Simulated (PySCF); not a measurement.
C$_{3}$H$_{9}$Ge, charge +1, singlet, geometry from GFN2-xTB (a state made from the parent by changing its charge), with bond 13-4 at 2.4 times its length; PySCF with CASSCF(6,6)/STO-3G.

Here is a job for PySCF.
```python
from pyscf import gto, scf, mcscf
import numpy

mol = gto.Mole()
mol.atom = '''
    C    -1.140012    1.735474   -0.238633
    C    -0.917199    0.333187   -0.016012
    C    -2.016866   -0.579111    0.133303
    Ge    0.963147   -0.352206    0.029053
    H    -2.122773    1.981914   -0.643787
    H    -1.092014    2.197857    0.761089
    H    -0.327821    2.210689   -0.795266
    H    -3.005896   -0.123678    0.103555
    H    -1.933945   -1.340107   -0.657411
    H    -1.885717   -1.184039    1.039459
    H     0.928840   -1.687626    0.678100
    H     1.305764   -0.410324   -1.419450
    H     2.869203    2.145743    1.716314
'''
mol.basis = 'sto-3g'
mol.charge = 1
mol.spin = 0
mol.verbose = 4
mol.build()

mf = scf.RHF(mol)
mf.kernel()
mc = mcscf.CASSCF(mf, 6, 6)
mc.fix_spin_(ss=0.0)
mc.kernel()
occ = numpy.linalg.eigvalsh(mc.fcisolver.make_rdm1(mc.ci, mc.ncas, mc.nelecas))[::-1]
ss = mc.fcisolver.spin_square(mc.ci, mc.ncas, mc.nelecas)[0]
print('natural occupations', occ.round(4), ' <S^2>', round(ss, 4))
```

Output, abridged:

```
PySCF version 2.14.0

[INPUT] verbose = 4
[INPUT] num. atoms = 13
[INPUT] num. electrons = 58
[INPUT] charge = 1
[INPUT] spin (= nelec alpha-beta = 2S) = 0
[INPUT] symmetry False subgroup None
[INPUT] Mole.unit = angstrom
[INPUT] Symbol           X                Y                Z      unit          X                Y                Z       unit  Magmom
[INPUT]  1 C     -1.140012000000   1.735474000000  -0.238633000000 AA   -2.154310458718   3.279570556303  -0.450951014283 Bohr   0.0
[INPUT]  2 C     -0.917199000000   0.333187000000  -0.016012000000 AA   -1.733254911725   0.629632178265  -0.030258294707 Bohr   0.0
[INPUT]  3 C     -2.016866000000  -0.579111000000   0.133303000000 AA   -3.811324369947  -1.094361185723   0.251906161583 Bohr   0.0
[INPUT]  4 Ge     0.963147000000  -0.352206000000   0.029053000000 AA    1.820084047696  -0.665572879429   0.054902213097 Bohr   0.0
[INPUT]  5 H     -2.122773000000   1.981914000000  -0.643787000000 AA   -4.011459594621   3.745274662441  -1.216581112555 Bohr   0.0
[INPUT]  6 H     -1.092014000000   2.197857000000   0.761089000000 AA   -2.063607384191   4.153347790958   1.438249766419 Bohr   0.0
[INPUT]  7 H     -0.327821000000   2.210689000000  -0.795266000000 AA   -0.619491907881   4.177596756589  -1.502834936178 Bohr   0.0
[INPUT]  8 H     -3.005896000000  -0.123678000000   0.103555000000 AA   -5.680320198926  -0.233717547634   0.195690588829 Bohr   0.0
[INPUT]  9 H     -1.933945000000  -1.340107000000  -0.657411000000 AA   -3.654626389972  -2.532435207613  -1.242326741276 Bohr   0.0
[INPUT] 10 H     -1.885717000000  -1.184039000000   1.039459000000 AA   -3.563488678436  -2.237509430804   1.964292827714 Bohr   0.0
[INPUT] 11 H      0.928840000000  -1.687626000000   0.678100000000 AA    1.755253213541  -3.189150940695   1.281423285068 Bohr   0.0
[INPUT] 12 H      1.305764000000  -0.410324000000  -1.419450000000 AA    2.467536343317  -0.775399982336  -2.682371747514 Bohr   0.0
[INPUT] 13 H      2.869203000000   2.145743000000   1.716314000000 AA    5.422007865780   4.054866603703   3.243363403757 Bohr   0.0

nuclear repulsion = 257.116835528057
number of shells = 26
number of NR pGTOs = 126
number of NR cGTOs = 42
basis = sto-3g
ecp = {}

******** <class 'pyscf.scf.hf.RHF'> ********
method = RHF
initial guess = minao
damping factor = 0
level_shift factor = 0
DIIS = <class 'pyscf.scf.diis.CDIIS'>
diis_start_cycle = 1
diis_space = 8
diis_damp = 0
SCF conv_tol = 1e-09
SCF conv_tol_grad = None
SCF max_cycles = 50
direct_scf = True
direct_scf_tol = 1e-13
Set gradient conv threshold to 3.16228e-05
Initial guess from minao.
init E= -2166.59889670895
  HOMO = -0.337158418602748  LUMO = -0.207000997739752  gap/eV = 3.54176
cycle= 1 E= -2168.34440195801  delta_E= -1.75  |g|= 0.584  |ddm|=  4.1
  HOMO = -0.3670365556736  LUMO = -0.186685794128184  gap/eV = 4.90759
cycle= 2 E= -2168.35214132615  delta_E= -0.00774  |g|= 0.344  |ddm|= 3.14
  HOMO = -0.287632210933615  LUMO = -0.1456178694859  gap/eV = 3.86441
cycle= 3 E= -2168.52985765001  delta_E= -0.178  |g|= 0.265  |ddm|= 2.79
  HOMO = -0.300638360215824  LUMO = -0.191335011878171  gap/eV = 2.97430
cycle= 4 E= -2168.63633754745  delta_E= -0.106  |g|= 0.131  |ddm|= 0.884
  HOMO = -0.334967385407696  LUMO = -0.166703119030388  gap/eV = 4.57870
cycle= 5 E= -2168.64969794315  delta_E= -0.0134  |g|= 0.076  |ddm|= 0.22
  HOMO = -0.353783606820789  LUMO = -0.14958177309826  gap/eV = 5.55661
cycle= 6 E= -2168.65470799372  delta_E= -0.00501  |g|= 0.0274  |ddm|= 0.17
  HOMO = -0.351875671897839  LUMO = -0.155804875214225  gap/eV = 5.33536
cycle= 7 E= -2168.65514173175  delta_E= -0.000434  |g|= 0.0158  |ddm|= 0.036
  HOMO = -0.352542256840994  LUMO = -0.158025878170555  gap/eV = 5.29306
cycle= 8 E= -2168.65530655671  delta_E= -0.000165  |g|= 0.00744  |ddm|= 0.0248
  HOMO = -0.353825958024519  LUMO = -0.158654990827276  gap/eV = 5.31087
cycle= 9 E= -2168.65535075784  delta_E= -4.42e-05  |g|= 0.00189  |ddm|= 0.0166
  HOMO = -0.353614372128706  LUMO = -0.159664101372728  gap/eV = 5.27766
cycle= 10 E= -2168.65535415023  delta_E= -3.39e-06  |g|= 0.000312  |ddm|= 0.00635
  HOMO = -0.353639888539092  LUMO = -0.159873287685965  gap/eV = 5.27266
cycle= 11 E= -2168.6553542884  delta_E= -1.38e-07  |g|= 0.000172  |ddm|= 0.00221
  HOMO = -0.353642504760106  LUMO = -0.15981759315605  gap/eV = 5.27424
cycle= 12 E= -2168.65535431681  delta_E= -2.84e-08  |g|= 2.58e-05  |ddm|= 0.000585
  HOMO = -0.353645346197943  LUMO = -0.15982083171081  gap/eV = 5.27423
cycle= 13 E= -2168.65535431817  delta_E= -1.36e-09  |g|= 1.07e-05  |ddm|= 0.000152
  HOMO = -0.35364616636068  LUMO = -0.159822933867869  gap/eV = 5.27420
cycle= 14 E= -2168.65535431837  delta_E= -1.98e-10  |g|= 1.97e-06  |ddm|= 5.81e-05
  HOMO = -0.353645966358326  LUMO = -0.15982277365741  gap/eV = 5.27420
Extra cycle  E= -2168.65535431836  delta_E= 2.73e-12  |g|= 1.08e-06  |ddm|= 5.27e-06
converged SCF energy = -2168.65535431836

******** <class 'pyscf.mcscf.mc1step.CASSCF'> ********
CAS (3e+3e, 6o), ncore = 26, nvir = 10
max_cycle_macro = 50
max_cycle_micro = 4
conv_tol = 1e-07
conv_tol_grad = None
orbital rotation max_stepsize = 0.02
orbital rotation threshold for CI restart = 0.01
augmented hessian ah_max_cycle = 30
augmented hessian ah_conv_tol = 1e-12
augmented hessian ah_linear dependence = 1e-14
augmented hessian ah_level shift = 1e-08
augmented hessian ah_start_tol = 2.5
augmented hessian ah_start_cycle = 3
augmented hessian ah_grad_trust_region = 3
kf_trust_region = 3
kf_interval = 4
ci_response_space = 4
ci_grad_trust_region = 3
with_dep4 0
natorb = False
canonicalization = True
sorting_mo_energy = False
ao2mo_level = 2
internal_rotation = False
******** <class 'pyscf.fci.addons.SpinPenaltyFCISolver'> ********
max. cycles = 50
conv_tol = 1e-08
davidson only = True
linear dependence = 1e-12
level shift = 0.001
max iter space = 12
nroots = 1
pspace_size = 400
spin = None
CASCI E = -2168.84190228293  S^2 = 0.0000000
Set conv_tol_grad to 0.000316228
macro iter   1 ( 21 JK    4 micro), CASSCF E = -2168.85292470912  dE = -1.10224262e-02  S^2 = 0.0000000
               |grad[o]|=0.0426  |grad[c]|=0.0359  |ddm|=0.0332  |maxRot[o]|=0.311
macro iter   2 ( 21 JK    4 micro), CASSCF E = -2168.85621752693  dE = -3.29281781e-03  S^2 = 0.0000000
               |grad[o]|=0.0228  |grad[c]|=0.036  |ddm|=0.009  |maxRot[o]|=0.176
macro iter   3 ( 21 JK    4 micro), CASSCF E = -2168.85856468825  dE = -2.34716131e-03  S^2 = 0.0000000
               |grad[o]|=0.012  |grad[c]|=0.0173  |ddm|=0.019  |maxRot[o]|=0.313
macro iter   4 ( 17 JK    4 micro), CASSCF E = -2168.85987746827  dE = -1.31278002e-03  S^2 = 0.0000000
               |grad[o]|=0.00798  |grad[c]|=0.00812  |ddm|=0.028  |maxRot[o]|=0.218
macro iter   5 ( 17 JK    4 micro), CASSCF E = -2168.85959508415  dE =  2.82384119e-04  S^2 = 0.0000000
               |grad[o]|=0.00505  |grad[c]|=0.00894  |ddm|=0.00614  |maxRot[o]|=0.123
macro iter   6 ( 21 JK    4 micro), CASSCF E = -2168.86003477710  dE = -4.39692943e-04  S^2 = 0.0000000
               |grad[o]|=0.00377  |grad[c]|=0.000808  |ddm|=0.00145  |maxRot[o]|=0.0884
macro iter   7 ( 21 JK    4 micro), CASSCF E = -2168.86011135131  dE = -7.65742097e-05  S^2 = 0.0000000
               |grad[o]|=0.00294  |grad[c]|=0.00324  |ddm|=0.0028  |maxRot[o]|=0.0562
macro iter   8 (  7 JK    2 micro), CASSCF E = -2168.86040015601  dE = -2.88804708e-04  S^2 = 0.0000000
               |grad[o]|=0.00258  |grad[c]|=0.00137  |ddm|=0.00269  |maxRot[o]|=0.0518
macro iter   9 (  7 JK    2 micro), CASSCF E = -2168.86067729519  dE = -2.77139176e-04  S^2 = 0.0000000
               |grad[o]|=0.0022  |grad[c]|=0.0013  |ddm|=0.00295  |maxRot[o]|=0.0602
macro iter  10 (  7 JK    2 micro), CASSCF E = -2168.86089520883  dE = -2.17913642e-04  S^2 = 0.0000000
               |grad[o]|=0.00172  |grad[c]|=0.000685  |ddm|=0.00264  |maxRot[o]|=0.0648
macro iter  11 (  7 JK    2 micro), CASSCF E = -2168.86103342777  dE = -1.38218942e-04  S^2 = 0.0000000
               |grad[o]|=0.00119  |grad[c]|=0.00109  |ddm|=0.00259  |maxRot[o]|=0.0673
macro iter  12 (  6 JK    2 micro), CASSCF E = -2168.86108411226  dE = -5.06844881e-05  S^2 = 0.0000000
               |grad[o]|=0.000714  |grad[c]|=0.00244  |ddm|=0.00195  |maxRot[o]|=0.0431
macro iter  13 (  5 JK    2 micro), CASSCF E = -2168.86110071809  dE = -1.66058248e-05  S^2 = 0.0000000
               |grad[o]|=0.000501  |grad[c]|=0.00145  |ddm|=0.00168  |maxRot[o]|=0.0297
macro iter  14 (  4 JK    1 micro), CASSCF E = -2168.86111640808  dE = -1.56899937e-05  S^2 = 0.0000000
               |grad[o]|=0.000419  |grad[c]|=0.00305  |ddm|=0.0017  |maxRot[o]|=0.0344
macro iter  15 (  9 JK    3 micro), CASSCF E = -2168.86113440194  dE = -1.79938634e-05  S^2 = 0.0000000
               |grad[o]|=0.00035  |grad[c]|= 0.01  |ddm|=0.00512  |maxRot[o]|=0.0895
macro iter  16 (  7 JK    2 micro), CASSCF E = -2168.86113618230  dE = -1.78035771e-06  S^2 = 0.0000000
               |grad[o]|=0.000827  |grad[c]|=0.000148  |ddm|=0.000551  |maxRot[o]|=0.00563
macro iter  17 (  4 JK    1 micro), CASSCF E = -2168.86113629772  dE = -1.15417606e-07  S^2 = 0.0000000
               |grad[o]|=5.19e-05  |grad[c]|=9.03e-05  |ddm|=0.000156  |maxRot[o]|=0.00179
macro iter  18 (  1 JK    1 micro), CASSCF E = -2168.86113630353  dE = -5.81076165e-09  S^2 = 0.0000000
               |grad[o]|=1.94e-05  |grad[c]|=4.75e-05  |ddm|=8.86e-05  |maxRot[o]|=    0
1-step CASSCF converged in  18 macro (203 JK  48 micro) steps
CASSCF canonicalization
Density matrix diagonal elements [1.98875625 1.96720051 1.13603127 0.83851324 0.04672654 0.0227722 ]
CASSCF energy = -2168.86113630353
CASCI E = -2168.86113630353  E(CI) = -8.04190882485773  S^2 = 0.0000000
natural occupations [1.9906 1.9678 1.138  0.8557 0.0269 0.0209]  <S^2> 0.0
```
